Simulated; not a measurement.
Question: Calculated with a radial shooting solver on a logarithmic mesh with Libxc functionals: Dirac Kohn-Sham, PBE, spin-unpolarised, spherical densities, finite nucleus; open shells fill j = l - 1/2 first; Fermi nuclear charge, rms radius of each element as measured or else 0.836 A^(1/3) + 0.57 fm. Each species is in its NIST ground configuration. Rank Hg+, Au+, Re+, Ta+, At+, Rn+, Pb+, Bi+, Hf+, Pt+, Os+, Ir+, Tl+, W+, Po+ by mean radius of the outermost orbital (bohr), largest first.

Answer: Hf+ 3.12, Ta+ 3.09, W+ 2.98, Re+ 2.88, Os+ 2.79, Pb+ 2.79, Po+ 2.74, Ir+ 2.71, Bi+ 2.60, At+ 2.58, Hg+ 2.51, Rn+ 2.44, Tl+ 2.39, Pt+ 1.68, Au+ 1.61.

Run times: 30 timed runs behind this needed 0.14 to 0.18 s of wall time each (median 0.16 s), on one thread (processor not recorded).
